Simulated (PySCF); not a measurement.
Someone meant to run CASSCF(6,4)/STO-3G run with PySCF on C3H8BClFN (SMILES CC(C)NB(F)Cl), singlet, at a GFN2-xTB geometry.

PySCF was given this input:
```python
from pyscf import gto, scf, mcscf
import numpy

mol = gto.M(
    atom='''
B     0.00998514    0.94358349    0.71695374
Cl   -1.34756636    1.59138801   -0.14322645
F     0.50484376    1.65371349    1.73570405
N     0.59621744   -0.26435725    0.39660821
C     0.24052880   -1.20398150   -0.65693116
C     1.40507895   -1.35286992   -1.63400356
C    -0.14299866   -2.54917998   -0.04371774
H     1.38651495   -0.57408784    0.94526376
H    -0.62258306   -0.78199072   -1.18006981
H     1.12677648   -2.01590526   -2.44806040
H     1.67383271   -0.38484714   -2.04880934
H     2.27386970   -1.76901609   -1.12798594
H    -0.45610349   -3.23858800   -0.82246164
H     0.70545082   -2.98157405    0.48283862
H    -0.96182589   -2.42223682    0.65968628
''',
    basis='sto-3g',
    verbose=4,
)

mf = scf.RHF(mol)
mf.kernel()
mc = mcscf.CASSCF(mf, 4, 6)
mc.fix_spin_(ss=0.0)
mc.max_cycle_macro = 1
mc.kernel()
occ = numpy.linalg.eigvalsh(mc.fcisolver.make_rdm1(mc.ci, mc.ncas, mc.nelecas))[::-1]
ss = mc.fcisolver.spin_square(mc.ci, mc.ncas, mc.nelecas)[0]
print('natural occupations', occ.round(4), ' <S^2>', round(ss, 4))
```

The log (banner, timings and long lists left out):

```
******** <class 'pyscf.mcscf.mc1step.CASSCF'> ********
CAS (3e+3e, 4o), ncore = 29, nvir = 14
max_cycle_macro = 1
max_cycle_micro = 4
conv_tol = 1e-07
conv_tol_grad = None
orbital rotation max_stepsize = 0.02
orbital rotation threshold for CI restart = 0.01
augmented hessian ah_max_cycle = 30
augmented hessian ah_conv_tol = 1e-12
augmented hessian ah_linear dependence = 1e-14
augmented hessian ah_level shift = 1e-08
augmented hessian ah_start_tol = 2.5
augmented hessian ah_start_cycle = 3
augmented hessian ah_grad_trust_region = 3
kf_trust_region = 3
kf_interval = 4
ci_response_space = 4
ci_grad_trust_region = 3
with_dep4 0
natorb = False
canonicalization = True
sorting_mo_energy = False
ao2mo_level = 2
internal_rotation = False
******** <class 'pyscf.fci.addons.SpinPenaltyFCISolver'> ********
max. cycles = 50
conv_tol = 1e-08
davidson only = True
linear dependence = 1e-12
level shift = 0.001
max iter space = 12
nroots = 1
pspace_size = 400
spin = None
CASCI E = -747.789563195268  S^2 = 0.0000000
Set conv_tol_grad to 0.000316228
macro iter   1 ( 21 JK    4 micro), CASSCF E = -747.792146468640  dE = -2.58327337e-03  S^2 = 0.0000000
               |grad[o]|=0.0148  |grad[c]|=0.00588  |ddm|=0.0495  |maxRot[o]|=0.203
1-step CASSCF not converged,   1 macro ( 21 JK   4 micro) steps
CASSCF canonicalization
Density matrix diagonal elements [1.99758939 1.99999569 1.98694237 0.01547255]
CASSCF energy = -747.792146468640
CASCI E = -747.792146468640  E(CI) = -7.04310971959239  S^2 = 0.0000000
natural occupations [2.     1.9988 1.9869 0.0143]  <S^2> 0.0
```

Problem. What went wrong, and how is it mended?

Solution. max_cycle_macro is too small. The run doesn't converge: `1-step CASSCF not converged,   1 macro ( 21 JK   4 micro) steps`. Mend: leave the default.
```diff
 mc.fix_spin_(ss=0.0)
-mc.max_cycle_macro = 1
 mc.kernel()
```
The mended run converges to -747.79610 Eh.
